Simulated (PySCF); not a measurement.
Match the calculated data to a structure.

All candidates are C4H7NO2.

* Dipole: 3.84 D [CAM-B3LYP/def2-SVPD]
* Rotational structure: rotational constants A, B, C: 7.839, 1.538, 1.297 GHz [GFN2-xTB]
* Triplet: lowest triplet excitation (Tamm–Dancoff): 4.19 eV [TDA CAM-B3LYP/def2-SVPD]
* Polarisability: 65.8 au [CAM-B3LYP/def2-SVPD]
* UV, first state: lowest singlet excitation: 5.45 eV (227 nm, f = 0.001) [TDDFT CAM-B3LYP/def2-SVPD]
* UV, strongest line: among the 8 lowest singlet transitions: S2 at 5.99 eV (207 nm, f = 0.178) [TDDFT CAM-B3LYP/def2-SVPD]

The electronic properties come from PySCF, for the isolated species, density fitting. Levels stand in brackets. Geometry: GFN2-xTB, one conformer, isolated molecule.

Question: Which candidate is it?
A. `COC(C#N)OC`
B. `[H]/N=C\CCC(=O)O`
C. `C=C(NC=O)OC`

Answer: C. It is `C=C(NC=O)OC`. Numbering: `[CH2:1]=[C:2]([NH:3][CH:4]=[O:5])[O:6][CH3:7]`. Its formula, C4H7NO2, gives 2 degrees of unsaturation: 0 rings and 2 π bonds in the structure found. The optimised geometry has point group Cs and is an asymmetric top.

The others, at the same levels:
- `COC(C#N)OC` fails: its computed lowest singlet excitation is 7.58 eV (164 nm, f = 0.005) (against 5.45 eV), lowest triplet excitation (Tamm–Dancoff) is 6.40 eV (against 4.19 eV) and strongest line among the 8 lowest singlet transitions is S8 at 8.44 eV (147 nm, f = 0.021) (against S2 at 5.99 eV).
- `[H]/N=C\CCC(=O)O` fails: its computed lowest singlet excitation is 5.19 eV (239 nm, f = 0.002) (against 5.45 eV), strongest line among the 8 lowest singlet transitions is S6 at 7.80 eV (159 nm, f = 0.047) (against S2 at 5.99 eV) and static isotropic polarisability is 61.8 au (against 65.8 au).

Each candidate is one conformer, not necessarily the lowest. Dipoles, sizes and rotational constants follow the conformer. The torsions of the flexible species, by atom-mapped SMILES:
- `[CH2:1]=[C:2]([NH:3][CH:4]=[O:5])[O:6][CH3:7]`: C1–C2–N3–C4 0°, C2–N3–C4–O5 0°, C1–C2–O6–C7 0°
- `[CH3:1][O:2][CH:3]([C:4]#[N:5])[O:6][CH3:7]`: C1–O2–C3–C4 -173°, O2–C3–O6–C7 -174°
- `[H]/[N:1]=[CH:2]\[CH2:3][CH2:4][C:5](=[O:6])[OH:7]`: N1–C2–C3–C4 -117°, C2–C3–C4–C5 70°, C3–C4–C5–O6 36°, H–O7–C5–C4 -179°

Cost: 3 timed runs behind this (TDDFT CAM-B3LYP/def2-SVPD; inputs of 14 atoms) took 29 to 77 s of wall time each, on one thread of AMD EPYC 7B13 or Arm Neoverse N1. The hosts were shared with other jobs, which can slow a run.
